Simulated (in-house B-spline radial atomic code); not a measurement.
Ionisation energies along the 51-electron series, configuration 1s2 2s2 2p6 3s2 3p6 3d10 4s2 4p6 4d10 4f5/2(5), as differences of self-consistent energies. Dirac energy differences include first-order Breit, QED and recoil terms. NIST's values go from ground level to ground level; the uncertainty of those that are theory runs from under 0.1 % in few-electron ions to several per cent in heavy many-electron ones. Computed with a B-spline radial code for spherical atoms: Dirac-Hartree-Fock, jj configuration that fills j = l - 1/2 first, finite nuclei.

For ions that NIST doesn't list, the configuration is carried over from the isoelectronic series.

A number in brackets counts the electrons of a j subshell.

```
  ion  configuration after  ionisation energy (eV)  IE/(q+1)² (eV)  -ε less Coulomb ΔSCF (eV)  Breit and QED recoil part (eV)  tabulated value (eV)    tabulated kind  computed minus tabulated (eV)
Bk46+   [Kr] 4d10 4f5/2(4)                  2359.7          1.0682                     2.8754                         -0.9285                  2320  tabulated theory                             40
Cf47+   [Kr] 4d10 4f5/2(4)                  2453.4          1.0649                     2.8829                        -0.99744                  2410  tabulated theory                             43
Es48+   [Kr] 4d10 4f5/2(4)                  2548.9          1.0616                     2.8901                         -1.0693                  2490  tabulated theory                             59
Fm49+   [Kr] 4d10 4f5/2(4)                  2646.1          1.0584                      2.897                         -1.1441                  2590  tabulated theory                             56
Md50+   [Kr] 4d10 4f5/2(4)                  2745.0          1.0554                     2.9037                         -1.2218                  2680  tabulated theory                             65
No51+   [Kr] 4d10 4f5/2(4)                  2845.7          1.0524                     2.9101                         -1.3027                  2760  tabulated theory                             86
Lr52+   [Kr] 4d10 4f5/2(4)                  2948.1          1.0495                     2.9163                         -1.3866                  2860  tabulated theory                             88
Rf53+   [Kr] 4d10 4f5/2(4)                  3052.3          1.0467                     2.9223                         -1.4738                     -                 -                              -
Db54+   [Kr] 4d10 4f5/2(4)                  3158.2           1.044                      2.928                         -1.5641                     -                 -                              -
Sg55+   [Kr] 4d10 4f5/2(4)                       ?               ?                          ?                               ?                     -                 -                              -
Bh56+   [Kr] 4d10 4f5/2(4)                       ?               ?                          ?                               ?                     -                 -                              -
Hs57+   [Kr] 4d10 4f5/2(4)                       ?               ?                          ?                               ?                     -                 -                              -
Mt58+   [Kr] 4d10 4f5/2(4)                  3599.2          1.0339                     2.9489                         -1.9591                     -                 -                              -
Ds59+   [Kr] 4d10 4f5/2(4)                  3713.8          1.0316                     2.9536                         -2.0666                     -                 -                              -
Rg60+   [Kr] 4d10 4f5/2(4)                  3830.1          1.0293                     2.9582                         -2.1777                     -                 -                              -
Cn61+   [Kr] 4d10 4f5/2(4)                  3948.2          1.0271                     2.9625                         -2.2926                     -                 -                              -
Fl63+   [Kr] 4d10 4f5/2(4)                  4189.6          1.0228                     2.9707                         -2.5341                     -                 -                              -
Mc64+   [Kr] 4d10 4f5/2(4)                  4312.9          1.0208                     2.9745                          -2.661                     -                 -                              -
Lv65+   [Kr] 4d10 4f5/2(4)                  4438.0          1.0188                     2.9781                          -2.792                     -                 -                              -
Ts66+   [Kr] 4d10 4f5/2(4)                  4564.8          1.0169                     2.9816                         -2.9274                     -                 -                              -
Og67+   [Kr] 4d10 4f5/2(4)                  4693.3           1.015                     2.9849                         -3.0673                     -                 -                              -
```

Q: Fill in the row of Sg55+.

A: ionisation energy (eV): 3265.8; IE/(q+1)² (eV): 1.0414; -ε less Coulomb ΔSCF (eV): 2.9336; Breit and QED recoil part (eV): -1.6578.

Q: Fill in the row of Bh56+.

A: ionisation energy (eV): 3375.2; IE/(q+1)² (eV): 1.0388; -ε less Coulomb ΔSCF (eV): 2.9389; Breit and QED recoil part (eV): -1.7548.

Q: Fill in the row of Hs57+.

A: ionisation energy (eV): 3486.3; IE/(q+1)² (eV): 1.0364; -ε less Coulomb ΔSCF (eV): 2.944; Breit and QED recoil part (eV): -1.8552.

Run times: 42 timed runs behind this took 0.42 to 1.4 s of wall time each (median 0.64 s), on one thread (processor not recorded).
